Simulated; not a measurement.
Values are calculated unless marked as measured or tabulated.
Pa+, 90 electrons, occupied as [Rn] 7s2 7p2 (not the ground configuration). Level of theory: scalar-relativistic Kohn-Sham, SCAN, spin-polarised, spherical densities, finite nucleus; open shells are filled with parallel spins first (spin-orbit coupling, left out, can overturn this in heavy ions); meta-GGA in the generalised Kohn-Sham scheme; Fermi nuclear charge, rms radius 5.6995 fm (a radial shooting solver on a logarithmic mesh with Libxc functionals).

Unscreened Slater integrals over Kohn-Sham orbitals (hartree). They are taken over the spin-up orbitals.

\begin{tabular}{lr}
integral & value \\ \hline
F0(7p,7p) & 0.21429 \\
F2(7p,7p) & 0.12005 \\
F0(7p,7s) & 0.23253 \\
G1(7p,7s) & 0.14206 \\
F0(7p,6p) & 0.26477 \\
F2(7p,6p) & 0.072731 \\
G0(7p,6p) & 0.012626 \\
G2(7p,6p) & 0.017790 \\
F0(7p,6s) & 0.26958 \\
G1(7p,6s) & 0.022279 \\
F0(7s,7s) & 0.26029 \\
F0(7s,6p) & 0.31424 \\
G1(7s,6p) & 0.030156 \\
F0(7s,6s) & 0.32122 \\
G0(7s,6s) & 0.014307 \\
F0(6p,6p) & 0.51472 \\
F2(6p,6p) & 0.28275 \\
F0(6p,6s) & 0.55519 \\
G1(6p,6s) & 0.35307 \\
F0(6s,6s) & 0.61228 \\
\end{tabular}

Derived for the open shells (J is the average intra-shell exchange parameter used in DFT+U). 7p: J = F2/5 = 0.02401 hartree.

Timing: the calculation behind this took 0.56 s (wall time) on one thread (processor not recorded).
